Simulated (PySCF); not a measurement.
Computed vibrations of [LrH2]+

[LrH2]+ (singlet). PySCF 2.14.0, RKS PBE0, Lr Stuttgart RSC 1997 with ECP60, H def2-SVP; non-relativistic Hamiltonian with scalar-relativistic core potentials where named; density fitting; no spin-orbit coupling. Central differences of gradients.

```xyz
3

Lr    0.0000    0.0000   -0.0090
H     1.4398    0.0000    1.1762
H    -1.4398    0.0000    1.1762
```

Run from Python with OMP_NUM_THREADS=2. Where DIIS fails, smearing, a level shift and second-order steps follow.
It took 16 s on 2 threads of Intel(R) Xeon(R) 6975P-C (Granite Rapids) (shared host).

Task: What are the harmonic wavenumbers and infrared intensities?

Result: Modes are labelled in C2v; negative numbers are unstable modes, those under 60 cm⁻¹ near the noise; a finer grid moves soft modes by up to 10 cm⁻¹.
```tsv
cm⁻¹	km/mol	symmetry
682	19.9	a1
1725	150.3	b2
1728	53.4	a1
```

Task: Is this a minimum?

Result: Yes. Ideal gas at 298.15 K and 1 bar: S = 240.9 J/(mol K), Cp = 37.1 J/(mol K), H − H(0 K) = 10.2 kJ/mol (rigid rotor, harmonic modes, spin degeneracy alone).
